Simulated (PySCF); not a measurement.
# A survey of 31P NMR shifts

PySCF 2.14 calculation with geometry from GFN2-xTB and GIAO PBE0/pcSseg-1 shieldings; equivalent nuclei averaged, a single conformation, isolated molecule, non-relativistic Hamiltonian.

Shieldings were converted by a linear fit to measured shifts: 31P: δ = 270.09 − 0.828σ (rms 18.1 ppm, 64 shifts vs H3PO4, solution or neat liquid). A few per cent of atoms miss by over 2 rms, more outside the fitted compound classes.

**Question.** Give the 31P shifts of `C=C[C@@H]1CCC[P@]1(C)=O`, `C=C[P@@H](=O)C1CCCC1`, `C#CC[P@@H](=O)C(C)(C)C`, `C[C@@H]1CC[P@@]1(=O)C1CC1`, `C=C[C@@H]1CC[C@H](C)[P@H]1=O`.

**Answer.** 
| compound | environment | δ (ppm) |
| --- | --- | --- |
| C=C[C@@H]1CCC[P@]1(C)=O | phosphorus bonded to 3 C, O, in a 5-membered ring | 35.3 |
| C=C[P@@H](=O)C1CCCC1 | phosphorus bonded to 2 C, O, H | 0.7 |
| C#CC[P@@H](=O)C(C)(C)C | phosphorus bonded to 2 C, O, H | 25.1 |
| C[C@@H]1CC[P@@]1(=O)C1CC1 | phosphorus bonded to 3 C, O, in a 4-membered ring | 30.8 |
| C=C[C@@H]1CC[C@H](C)[P@H]1=O | phosphorus bonded to 2 C, O, H, in a 5-membered ring | 43.4 |

**Question.** Match the shifts 337.3, 38.4, 6.7 ppm to `CCC1=CC[P@](C)(=O)C1`, `CC#CP(=O)(CC)CC`, `C/C([SiH3])=P\C(C)(C)C`.

**Answer.** 337.3: C/C([SiH3])=P\C(C)(C)C (phosphorus bonded to 2 C); 38.4: CCC1=CC[P@](C)(=O)C1 (phosphorus bonded to 3 C, O, in a 5-membered ring); 6.7: CC#CP(=O)(CC)CC (phosphorus bonded to 3 C, O).

Time and hardware: 8 timed runs behind this (PBE0/pcSseg-1 NMR shielding; inputs of 22 to 23 atoms) needed 40 s to 3.3 min of wall time each (median 1.7 min), on one thread of Arm Neoverse V2 or Intel Xeon 6975P-C (where recorded). Some hosts were shared with other jobs.
